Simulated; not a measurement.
Consider the formal exchange of groups at a B–O bond: `CB(C)OC=O` + `C=S` → `CBC` + `O=COC=S`.

Isolated molecules relaxed with PBE0-D4/def2-TZVP; ΔE leaves out vibrations. CCSD(T)/CBS adds triple-zeta CCSD(T) − MP2 to the extrapolated MP2 energy (def2 sets, frozen cores). This one scheme is used for every species. DFT in def2-TZVPP. B3LYP here is the variant with VWN-RPA as its local correlation; programs differ in this. One conformer a species, not always the lowest.

**Question.** Is it downhill or uphill in electronic energy at CCSD(T)/CBS, and by how much? (Best estimate.)

**Answer.** The program gave: Uphill: ΔE = +1.65 eV.

**Question.** What do these levels give: B97M-V, PBE0-D4, B3LYP-D4, r2SCANh-D4, B2PLYP, PBE0, RPA@PBE/def2-TZVPP, MP2/def2-SVP, CCSD/def2-SVP, MP2/def2-TZVPP, SCS-MP2/def2-TZVPP, SCS-MP2/def2-QZVPP? (Estimate.)

**Answer.** Computed: B97M-V 1.54, PBE0-D4 1.50, B3LYP-D4 1.54, r2SCANh-D4 1.51, B2PLYP 1.56, PBE0 1.48, RPA@PBE/def2-TZVPP 1.61, MP2/def2-SVP 1.64, CCSD/def2-SVP 1.69, MP2/def2-TZVPP 1.62, SCS-MP2/def2-TZVPP 1.62, SCS-MP2/def2-QZVPP 1.63 eV.

Largest T1 diagnostic among the species: 0.018.

Leaving LDA and LC-ωPBE aside and taking each functional with its dispersion term where it has one, the values, not all of them listed here, spread over 0.23 eV, from revPBE-D4 to BHLYP-D4. The D4 term adds +0.03 eV with B3LYP and +0.02 eV with PBE0; it sums over pairs of atoms, weighted by their polarisabilities, and B3LYP, whose exchange is more repulsive, gets the larger term.

Wall-clock times of runs on species here (4 to 13 atoms): revPBE-D4/def2-TZVPP single point (4 runs), 0.55 to 2.7 s each on 2 to 4 threads; CCSD(T)/def2-SVP single point (4 runs), 0.3 to 12 s each on 2 to 4 threads; CCSD(T)/def2-QZVPP single point, 19 s on 2 threads; PBE0-D4/def2-TZVP vibrational analysis (4 runs), 12 s to 3.7 min each on 2 to 4 threads. They ran on Arm Neoverse V1 or Arm Neoverse V2 (where recorded). Some hosts were shared, and the program was a development build.
